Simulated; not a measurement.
Computed with an electronic-structure code on PBE0-D4/def2-TZVP structures; ΔE is electronic, products minus reactants. CBS: MP2 limit from def2 TZ/QZ plus the TZ coupled-cluster correction, frozen cores. DFT in def2-TZVPP. B3LYP here is the variant with VWN-RPA as its local correlation; programs differ in this. One conformer a species, not always the lowest. Close contacts that the SMILES don't draw, and that count in the energies: O···B 1.70 Å in `BC(O)OBCl`; Cl···Al 2.55 Å in `[CH3][Al]([CH3])[O]BCl`.

Reaction (redistribution): `B[CH2][Al]([CH3])[CH3]` + `BC(O)OBCl` → `[CH3][Al]([CH3])[O]BCl` + `BCC(B)O`

`B[CH2][Al]([CH3])[CH3]`:

Z-matrix (Å, degrees):
```
C
Al 1 2.003
B 1 1.502 2 100.8
H 1 1.093 2 102.2 3 122.2
H 1 1.095 2 100.8 3 -121.1
C 2 1.949 1 119.2 3 83.4
C 2 1.950 1 117.6 3 -100.0
H 3 1.202 1 120.9 2 -85.7
H 3 1.202 1 120.8 2 88.1
H 6 1.093 2 113.0 1 11.9
H 6 1.097 2 109.6 1 -107.4
H 6 1.094 2 112.2 1 134.7
H 7 1.097 2 110.4 1 -74.3
H 7 1.093 2 112.9 1 166.0
H 7 1.094 2 111.5 1 43.8
```

`BC(O)OBCl`:

Cartesian coordinates in Å:
```
B -1.663 0.603 -0.120
C -0.229 0.055 -0.297
O -1.099 -0.892 0.473
O 0.809 0.449 0.520
B 2.077 0.076 0.265
Cl 3.334 0.621 1.345
H -1.899 1.312 0.806
H -2.444 0.426 -1.008
H 0.124 -0.431 -1.207
H -1.368 -1.619 -0.100
H 2.359 -0.601 -0.678
```

`[CH3][Al]([CH3])[O]BCl`:

Cartesian coordinates in Å:
```
C -0.101 -1.674 -1.081
Al -0.122 0.029 -0.147
C 0.449 1.743 -0.862
O -1.288 0.128 1.223
B -0.606 -0.051 2.315
Cl 1.219 -0.323 1.997
H 0.858 -1.848 -1.580
H -0.872 -1.702 -1.859
H -0.286 -2.516 -0.409
H 0.512 2.512 -0.088
H 1.428 1.672 -1.344
H -0.254 2.102 -1.622
H -0.938 -0.072 3.457
```

`BCC(B)O`:

```xyz
13

B    -0.388   -0.077    1.874
C    -0.016    0.552    0.506
C    -0.214   -0.347   -0.747
B     0.489    0.514   -1.825
O     0.388   -1.613   -0.576
H    -0.643   -1.244    2.002
H    -0.405    0.609    2.855
H     1.057    0.797    0.628
H    -0.504    1.528    0.399
H    -1.296   -0.446   -0.914
H     1.618    0.280   -2.140
H    -0.069    1.485   -2.247
H    -0.019   -2.038    0.185
```

Is it downhill or uphill in electronic energy at CCSD(T)/CBS, and by how much? (Best estimate.)

The calculation gave: Downhill: ΔE = -155.1 kJ/mol.

What do these levels give: PBE-D4, PBE0-D4, PBE, r2SCAN, PBE0, B3LYP, HF/def2-TZVPP, SCS-MP2/def2-TZVPP, CCSD/def2-TZVPP, CCSD(T)/def2-TZVPP, HF/def2-QZVPP, SCS-MP2/def2-QZVPP? (Estimate.)

The program gave: PBE-D4 -126.7, PBE0-D4 -138.8, PBE -122.4, r2SCAN -141.2, PBE0 -135.1, B3LYP -139.7, HF/def2-TZVPP -175.7, SCS-MP2/def2-TZVPP -154.7, CCSD/def2-TZVPP -154.0, CCSD(T)/def2-TZVPP -148.9, HF/def2-QZVPP -177.5, SCS-MP2/def2-QZVPP -159.1 kJ/mol.

Largest T1 diagnostic among the species: 0.013.

In def2-TZVPP, CCSD(T) changes the Hartree–Fock value by +26.8 kJ/mol (the triples alone add +5.1 kJ/mol) and MP2 changes it by +23.4 kJ/mol. From PBE to PBE0 (25 % exact exchange), in def2-TZVPP and without D4, ΔE moves by −12.7 kJ/mol.

Wall times of runs on species here (11 to 15 atoms): PBE0-D4/def2-TZVPP single point (4 runs), 1.8 to 4.1 s each on 2 to 4 threads, plus one NVIDIA H100 GPU for one of the runs; PBE-D4/def2-TZVPP single point (4 runs), 1.5 to 3.6 s each on 2 to 4 threads, plus one NVIDIA H100 GPU for one of the runs; MP2/def2-QZVPP single point (4 runs), 3.3 to 34 s each on 2 to 4 threads, plus one NVIDIA H100 GPU for one of the runs; CCSD(T)/def2-TZVPP single point (4 runs), 4.3 s to 16 min each on 2 to 4 threads, plus one NVIDIA H100 GPU for one of the runs; PBE0-D4/def2-TZVP relaxation (4 runs), 18 s to 2.2 min each on 2 to 4 threads, plus one NVIDIA H100 GPU for one of the runs; PBE0-D4/def2-TZVP vibrational analysis, 1.7 min on 4 threads. They ran on various AMD EPYC and Arm Neoverse processors (where recorded). Some hosts and some GPUs were shared, so the times are rough. The program was a development build.
